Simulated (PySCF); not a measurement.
I₃In, charge -1, doublet, at a GFN2-xTB geometry (such geometries of metal compounds can be far from the true shape) (a state made from the parent by changing its charge; the spin is typed, not shown lowest) (all electrons, no relativity).

Here is a job for PySCF.
```python
from pyscf import gto, scf

mol = gto.M(
    atom='''
In    0.22418018    0.57888265    0.40059815
I     2.49361918   -0.60297698   -0.94404368
I    -0.99299386   -1.38513109    2.13736085
I    -1.70788624    1.45291468   -1.56368150
''',
    basis='sto-3g',
    charge=-1,
    spin=1,
    verbose=5,
)

mf = scf.UHF(mol)
mf.kernel()
```

Problem. What does this run give for the nuclear repulsion energy, HOMO energy, <S^2>, total energy, Mulliken (on the basis functions themselves) charges in atom order, number of basis functions?

Solution. 
| Item | Result |
|---|---|
| nuclear repulsion energy | 2371.4196 Eh |
| HOMO energy | -0.12 eV |
| <S^2> | 0.752 |
| total energy | -26235.1344 Eh |
| Mulliken (on the basis functions themselves) charges in atom order | In1 0.44, I2 -0.48, I3 -0.48, I4 -0.48 |
| number of basis functions | 108 |

These values belong to the state on which the SCF converged, which isn't shown to be the lowest.
